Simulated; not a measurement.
Isolated molecules relaxed with PBE0-D4/def2-TZVP; ΔE leaves out vibrations. CCSD(T)/CBS adds triple-zeta CCSD(T) − MP2 to the extrapolated MP2 energy (def2 sets, frozen cores). DFT in def2-TZVPP. One conformer a species, not always the lowest.

Consider the redistribution: `NB(F)[SiH3]` + `C[O][Al]([OH])[O][SiH3]` → `CB(N)F` + `[OH][Al]([O][SiH3])[O][SiH3]`.

| level | ΔE (eV) |
| --- | --- |
| revPBE | -2.16 |
| BLYP | -2.29 |
| r2SCANh | -2.46 |
| r2SCAN0 | -2.50 |
| CAM-B3LYP | -2.46 |
| SCS-MP2/def2-TZVPP | -2.55 |
| MP2/def2-QZVPP | -2.62 |
| MP2/CBS(def2) | -2.62 |

Q: What does CCSD(T)/CBS give? (Estimate.)

A: The calculation gave: -2.49 eV. The listed levels differ from it by 0.33, 0.20, 0.03, -0.01, 0.03, -0.06, -0.13, -0.13 eV.

Largest T1 diagnostic among the species: 0.013.

In def2-TZVPP, CCSD(T) changes the Hartree–Fock value by +0.18 eV (the triples alone add +0.04 eV) and MP2 changes it by +0.05 eV. From PBE to PBE0 (25 % exact exchange), in def2-TZVPP and without D4, ΔE moves by −0.13 eV. At CCSD(T), def2-SVP lies +0.22 eV from the extrapolated value and def2-TZVPP +0.03 eV.

CCSD(T)/CBS has its own doubt, a few kJ/mol and more with outer-core shells, so smaller differences from it don't rank the levels.

Wall times of runs on species here: PBE0-D4/def2-TZVP vibrational analysis (4 runs), 89 s to 2.8 min each. They ran on 2 to 8 threads of various AMD EPYC and Arm Neoverse processors, plus one NVIDIA H100 GPU for one of the runs. Shared hosts and GPUs; development build.
